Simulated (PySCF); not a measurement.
In(H)(F)2(OH2) (F2H3InO), SMILES O.[F][InH][F] (of its parts, which are bonded in the computed structure), neutral, multiplicity 1.

Coordinates come from a PBE0-D3(BJ)/def2-SVP optimisation. The def2 effective core potentials stand for the cores of In; spin–orbit coupling is left out.

Level of theory: ωB97X/def2-TZVP in PySCF.

Symmetry labels are those of the subgroup Cs that the program uses (full group Cs).

Computed valence orbital energies around the gap with their symmetry:
```json
[
 {"orbital": "HOMO−7", "symmetry": "A'", "energy (eV)": "-15.51"},
 {"orbital": "HOMO−6", "symmetry": "A'", "energy (eV)": "-13.93"},
 {"orbital": "HOMO−5", "symmetry": "A\"", "energy (eV)": "-13.39"},
 {"orbital": "HOMO−4", "symmetry": "A'", "energy (eV)": "-13.34"},
 {"orbital": "HOMO−3", "symmetry": "A\"", "energy (eV)": "-12.84"},
 {"orbital": "HOMO−2", "symmetry": "A\"", "energy (eV)": "-12.65"},
 {"orbital": "HOMO−1", "symmetry": "A'", "energy (eV)": "-12.61"},
 {"orbital": "HOMO", "symmetry": "A'", "energy (eV)": "-12.18"},
 {"orbital": "LUMO", "symmetry": "A'", "energy (eV)": "0.75"},
 {"orbital": "LUMO+1", "symmetry": "A'", "energy (eV)": "1.10"},
 {"orbital": "LUMO+2", "symmetry": "A\"", "energy (eV)": "1.76"},
 {"orbital": "LUMO+3", "symmetry": "A'", "energy (eV)": "2.95"}
]
```
